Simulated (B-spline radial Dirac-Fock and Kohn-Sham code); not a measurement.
# Cf⁴²⁺: scattering cross sections and density moments

System: Cf⁴²⁺, [Kr] 4d10 4f10.

The computed values come from a radial atomic solver: Dirac-Fock orbitals of the configuration average with a finite nucleus.

| Item | Value |
| --- | --- |
| Sum of ⟨r⟩ | 11.14 bohr |
| Sum of ⟨r²⟩ | 3.237 bohr² |
| Sum of ⟨1/r⟩ | 823.51 per bohr |
| Langevin diamagnetic susceptibility | -2.56 × 10⁻⁶ cm³/mol |
| Lamb shielding (α²/3)Σ⟨1/r⟩ | 14620 ppm |

Coherent scattering is the Thomson cross section weighted by f₀², without anomalous dispersion; incoherent scattering is Klein-Nishina weighted by S. The Lamb formula is the non-relativistic shielding expression. Electron correlation is left out. A dash stands where the photon energy is too low for the impulse approximation behind that column.

```csv
hν (keV),coherent (b),incoherent (b),incoherent per electron (b)
1,2080,–,–
2,2063,–,–
8.0478,1763,–,–
10,1623,–,–
20,963.7,7.639,0.136
50,307.6,16.00,0.286
100,105.2,19.71,0.352
200,32.48,19.46,0.348
```
